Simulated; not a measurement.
ClH₂O₃V (`[O]=[V]([OH])([OH])[Cl]`). Charge 0, multiplicity 1.

```xyz
7

O    -0.105   -0.703   -1.441
V    -0.254   -0.018   -0.058
O     0.454   -1.041    1.172
O     0.564    1.528   -0.090
Cl   -2.360    0.267    0.336
H     0.768   -1.930    0.980
H     0.933    1.896   -0.899
```

Question: What are the harmonic wavenumbers in cm⁻¹ at PBE0-D4/def2-TZVP (finite differences of forces, unscaled)? (An estimate is asked.)

Answer: Computed: 171, 200, 241, 262, 288, 394, 402, 495, 656, 682, 780, 837, 1149, 3878, 3882.

Question: Is this a minimum?

Answer: Yes, all 15 modes are real.

Question: Give the ideal-gas thermochemistry at 298.15 K and 1 bar (rigid rotor, harmonic oscillator; point group Cs, symmetry number 1).

Answer: Zero-point energy 85.6 kJ/mol; H(298) − E = 105.7 kJ/mol; entropy 339.6 J/(mol·K), of which translation 170.2, rotation 114.0, vibration 55.4; G(298) − E = 4.4 kJ/mol.

Question: And at 400, 500, 600, 800 and 1000 K?

Answer: 
```json
{"T (K)": "400", "H − E (kJ/mol)": "116.7", "S (J/mol/K)": "371.5", "G − E (kJ/mol)": "-31.9"}
{"T (K)": "500", "H − E (kJ/mol)": "128.6", "S (J/mol/K)": "397.9", "G − E (kJ/mol)": "-70.4"}
{"T (K)": "600", "H − E (kJ/mol)": "141.0", "S (J/mol/K)": "420.6", "G − E (kJ/mol)": "-111.3"}
{"T (K)": "800", "H − E (kJ/mol)": "167.1", "S (J/mol/K)": "458.1", "G − E (kJ/mol)": "-199.3"}
{"T (K)": "1000", "H − E (kJ/mol)": "194.2", "S (J/mol/K)": "488.3", "G − E (kJ/mol)": "-294.1"}
```

Wall times of runs on this molecule (7 atoms): PBE0-D4/def2-TZVP relaxation, 27 s; PBE0-D4/def2-TZVP vibrational analysis, 2.1 min. They ran on 4 threads of Arm Neoverse V1. The hosts were shared, so the times are rough. The program was a development build.
